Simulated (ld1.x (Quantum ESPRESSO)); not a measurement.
## antimony: PAW pseudisation with LDA (PZ), scalar-relativistic reference atom.

The input file (ld1.x (Quantum ESPRESSO) 7.5):

```
&input
   title='Sb', zed=51., rel=1, dft='PZ', iswitch=3,
   config='[Kr] 4d10 5s2 5p1',
   nld=2, rlderiv=1.95, eminld=-4.0, emaxld=5.0, deld=0.02
 /
 &inputp
   pseudotype=3, lpaw=.true., tm=.true., lloc=-1, rcloc=1.15,
   nlcc=.true.,
   which_augfun='BESSEL', rmatch_augfun=1.10,
   file_pseudopw='Sb.UPF', file_wfcaegen='ae.wfc', file_wfcncgen='nc.wfc', file_beta='beta', file_chi='chi', file_wfcusgen='us.wfc'
 /
4
5S  1  0   2.00   0.00  1.10  1.50  0.0
5S  1  0   0.00   2.10  1.10  1.50  0.0
5P  2  1   1.00   0.00  1.70  1.80  0.0
5P  2  1   0.00   1.90  1.70  1.80  0.0
 &test
   configts(1)='5s2 5p1'
 /
```

Command:

```bash
ld1.x < Sb.in > Sb.out
```

The program printed (shortened: banner, matrices, multipoles, cross overlaps and the repeated all-electron block are left out):

```
[... start of the log left out ...]
     s(4S/4S) =  1.000000  <r> =   0.7905  <r2> =    0.7072  r(max) =   0.7176
     s(4P/4P) =  1.000000  <r> =   0.8520  <r2> =    0.8291  r(max) =   0.7639
     s(3D/3D) =  1.000000  <r> =   0.3056  <r2> =    0.1108  r(max) =   0.2449
     s(4D/4D) =  1.000000  <r> =   1.0263  <r2> =    1.2423  r(max) =   0.8442
     s(5S/5S) =  1.000000  <r> =   2.0811  <r2> =    4.8724  r(max) =   1.8325
     s(5P/5P) =  1.000000  <r> =   2.4802  <r2> =    6.9488  r(max) =   2.1558

     ------------------------ End of All-electron run ------------------------

     --------------------- Generating PAW atomic setup --------------------

      Generating local potential from pseudized AE potential:
      Matching radius rcloc =   1.1500

      Local pseudo, rcloc= 1.154 Estimated cut-off energy=    18.23 Ry

      Computing core charge for nlcc:

       r > 1.64 : true rho core
       r < 1.64 : rho core = a sin(br)/r    a=   4.50  b=   1.65

      Integrated core pseudo-charge :   5.69
      Wfc-us  5S rcutus= 1.482  Estimated cut-off energy=    53.71 Ry
      Wfc-us  5S rcutus= 1.482  Estimated cut-off energy=    22.60 Ry
      Wfc-us  5P rcutus= 1.810  Estimated cut-off energy=    21.68 Ry
      Wfc-us  5P rcutus= 1.810  Estimated cut-off energy=    26.67 Ry

     Required augmentation: BESSEL   radius:    1.100000
     Suggested rho cutoff for augmentation:  44.11 Ry

 %%%%%%%%%%%%%%%%%%%%%%%%%%%%%%%%%%%%%%%%%%%%%%%%%%%%%%%%%%%%%%%%%%%%%%%%%%%%%%
     Error in routine new_paw_hamiltonian (1):
     negative rho
 %%%%%%%%%%%%%%%%%%%%%%%%%%%%%%%%%%%%%%%%%%%%%%%%%%%%%%%%%%%%%%%%%%%%%%%%%%%%%%

     stopping ...
```

The run stopped because the spherical valence density built from the smooth waves and the augmentation charge turned negative at some radius.

The run took about 0.18 s on one core of a shared server CPU.
